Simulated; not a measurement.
Values are calculated unless marked as measured or tabulated.
Species: Rh III. Configuration: [Kr] 4d7. Level of theory: scalar-relativistic Kohn-Sham, LDA (Slater exchange, Perdew-Wang correlation), spin-polarised, spherical densities, point nucleus; open shells are filled with parallel spins first (spin-orbit coupling, left out, can overturn this in heavy ions) (a radial shooting solver on a logarithmic mesh with Libxc functionals).

Radial electron density D(r) = 4 pi r^2 rho(r):

r (bohr)  D(r) (e/bohr)  spin D(r)
0.003709          9.884  -0.000166
0.004868          14.89  -0.000249
0.006339          21.47  -0.000358
0.008321          30.05  -0.000499
0.01083           39.53  -0.000654
0.01422           48.96  -0.000814
0.01852           55.48  -0.000944
0.02411           57.22   -0.00102
0.03165           53.87  -0.000925
0.04121           49.51  0.0000852
0.0541            50.84    0.00532
0.07044           60.56     0.0240
0.09246           70.94     0.0788
0.1204            68.30      0.195
0.1568            54.08      0.379
0.2058            46.95      0.557
0.2679            54.18      0.541
0.3517            53.71      0.243
0.4579            34.51   -0.00853
0.6011            17.04      0.374
0.7827            14.87       1.43
1.019             15.13       2.32
1.338             10.13       2.21
1.742             4.658       1.37
2.286             1.533      0.547
2.977            0.3721      0.137
3.908           0.05096     0.0168
5.089          0.003531   0.000937

D(r) has 4 maxima, at r = 0.0230, 0.101, 0.307, 0.919 bohr, and minima at 0.0457, 0.199, 0.717 bohr, inside which lie 2.02, 11.11, 29.16 electrons.

The run behind this took 0.13 s on one thread (processor not recorded).
